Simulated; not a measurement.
`B/C=C/CO` + `[SiH3][SiH2]N[SiH2]Cl` → `BN([SiH2][SiH3])[SiH2]Cl` + `C=CCO`  (ligand exchange at a B–C bond)

Calculated with an electronic-structure code (gas phase, PBE0-D4/def2-TZVP geometries, no zero-point term in ΔE). CCSD(T)/CBS adds triple-zeta CCSD(T) − MP2 to the extrapolated MP2 energy (def2 sets, frozen cores). DFT in def2-TZVPP. B3LYP here is the variant with VWN-RPA as its local correlation; programs differ in this. Each species was taken in one conformer, which may not be the lowest.

Task: Is it downhill or uphill in electronic energy at CCSD(T)/CBS, and by how much? (Estimate.)

Result: Computed: Downhill: ΔE = -1.00 eV.

Task: What do these levels give: PBE-D4, B3LYP-D4, PBE, r2SCAN, CCSD/def2-TZVPP, CCSD/CBS(def2)? (An estimate is asked.)

Result: The calculation gave: PBE-D4 -0.94, B3LYP-D4 -0.98, PBE -0.90, r2SCAN -0.93, CCSD/def2-TZVPP -1.01, CCSD/CBS(def2) -0.99 eV.

Largest T1 diagnostic among the species: 0.012.

The D4 term adds −0.06 eV with B3LYP and −0.03 eV with PBE0; it sums over pairs of atoms, weighted by their polarisabilities, and B3LYP, whose exchange is more repulsive, gets the larger term. In def2-TZVPP, CCSD(T) changes the Hartree–Fock value by −0.12 eV (the triples alone add −0.02 eV) and MP2 changes it by −0.13 eV.

Wall times of runs on species here (10 to 15 atoms): PBE-D4/def2-TZVPP single point (4 runs), 1.4 to 5.5 s each on 2 to 4 threads, plus one NVIDIA H100 GPU for one of the runs; PBE0-D4/def2-TZVP vibrational analysis (3 runs), 60 s to 6.3 min each on 4 threads. They ran on AMD EPYC 7R13 or Arm Neoverse V1 (where recorded). Some hosts and some GPUs were shared, and the program was a development build.
